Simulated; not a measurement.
Species: KOH (charge 0, triplet). 
Structure (B3LYP-D3(BJ)/def2-TZVP minimum search):
```xyz
3

K     -0.7054    -0.2815    -0.5749
O      1.4810     0.4859     1.2020
H      1.5548     1.4605     1.3072
```
Charge 0, spin multiplicity 3.

Parts of the frozen-core correlation energy in def2-SVP (hartree). Frozen orbitals: 10; correlated occupied orbitals by spin: 5 and 3; virtual: 28 and 30.

| term | value |
|---|---|
| reference (HF) | -674.40730 |
| MP2 opposite-spin | -0.11401 |
| MP2 same-spin | -0.03688 |
| CCSD correlation | -0.16566 |
| (T) | -0.00202 |
| CCSDT minus CCSD(T) | ? |
| CCSDT(Q) minus CCSD(T) | ? |
| T1 diagnostic | 0.009 |
| largest doubles amplitude | ? |
| <S^2> of the reference | 2.005 |

Task: Fill in the missing entries.

Result: 
- CCSDT minus CCSD(T), value: -0.00024
- CCSDT(Q) minus CCSD(T), value: -0.00050
- largest doubles amplitude, value: 0.035
